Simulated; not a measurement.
Molecule: ammonium with 4 NH3, N₅H₁₆, net charge 1, singlet state. It need not be the lowest isomer of its formula. 
Geometry from a B3LYP-D3(BJ)/def2-TZVP optimisation:
```xyz
21

N      0.0001    -0.0001    -0.0001
H     -1.0359    -0.0357    -0.1296
H      0.3428     0.9663    -0.1993
H      0.2370    -0.2576     0.9842
H      0.4563    -0.6734    -0.6556
N      0.9686     2.7311    -0.5629
H      0.7146     3.0471    -1.4943
H      0.5916     3.4159     0.0857
H      1.9799     2.8028    -0.5010
N     -2.9274    -0.1006    -0.3660
H     -3.4128     0.5769     0.2147
H     -3.2038     0.0917    -1.3243
H     -3.3153    -1.0098    -0.1320
N      0.6694    -0.7275     2.7815
H      1.6648    -0.6561     2.9709
H      0.2043    -0.1309     3.4594
H      0.4018    -1.6812     3.0065
N      1.2894    -1.9029    -1.8525
H      2.2801    -2.0184    -1.6602
H      0.8771    -2.8299    -1.8031
H      1.2173    -1.6076    -2.8218
```
Charge +1, spin multiplicity 1.

Total electronic energies in hartree. Valence correlation only, unless marked. Spin-orbit coupling is left out. Non-relativistic. CBS(X,Y): correlation extrapolated as X^-3; Hartree-Fock from the larger set. [CCSD(T)-MP2]/basis is that difference in the basis named.

| level | program | energy (Eh) |
|---|---|---|
| HF/STO-3G | unnamed code | -277.84856 |
| HF/aug-cc-pVQZ | unnamed code | -281.56372 |
| BLYP/def2-TZVPD | unnamed code | -283.25326 |
| r2SCAN-D3(BJ)/def2-TZVPD | unnamed code + dftd3 | -283.20082 |
| PBE0-D3(BJ)/def2-TZVP | unnamed code + dftd3 | -283.04354 |
| BHLYP-D3(BJ)/def2-TZVPD | unnamed code + dftd3 | -283.19856 |
| CAM-B3LYP-D3(BJ)/def2-TZVPD | unnamed code + dftd3 | -283.24600 |
| CAM-B3LYP-D4/def2-TZVPD | unnamed code + dftd4 | -283.24512 |
| LC-wPBE-D4/def2-TZVPD | unnamed code + dftd4 | -283.23051 |
| wB97X-V/def2-TZVPD | unnamed code | -283.26802 |
| RPA@PBE/cc-pVTZ | unnamed code | -283.45125 |
| MP2/cc-pVDZ | unnamed code | -282.40240 |
| MP2/cc-pVTZ | unnamed code | -282.73544 |
| MP2/cc-pwCVTZ | unnamed code | -282.75226 |
| RI-MP2/cc-pVTZ | unnamed code | -282.73517 |
| SCS-MP2/aug-cc-pVTZ | unnamed code | -282.76708 |
| CCSD/cc-pVDZ | unnamed code | -282.47993 |
| CCSD/cc-pVTZ | unnamed code | -282.79580 |
| CCSD(T)/STO-3G | unnamed code | -278.20278 |
| CCSD(T)/aug-cc-pVDZ | unnamed code | -282.58597 |
| RI-MP2/CBS(cc-pVTZ,cc-pVQZ)+[CCSD(T)-MP2]/cc-pVDZ | unnamed code | -282.9915 |
| RI-MP2/CBS(aug-cc-pVTZ,aug-cc-pVQZ)+[CCSD(T)-MP2]/aug-cc-pVTZ | unnamed code | -282.9947 |
| RI-MP2/CBS(cc-pVTZ,cc-pVQZ)+[CCSD(T)-MP2]/cc-pVTZ | unnamed code | -282.9932 |

Totals of different functionals don't rank their quality; only differences between species are comparable.
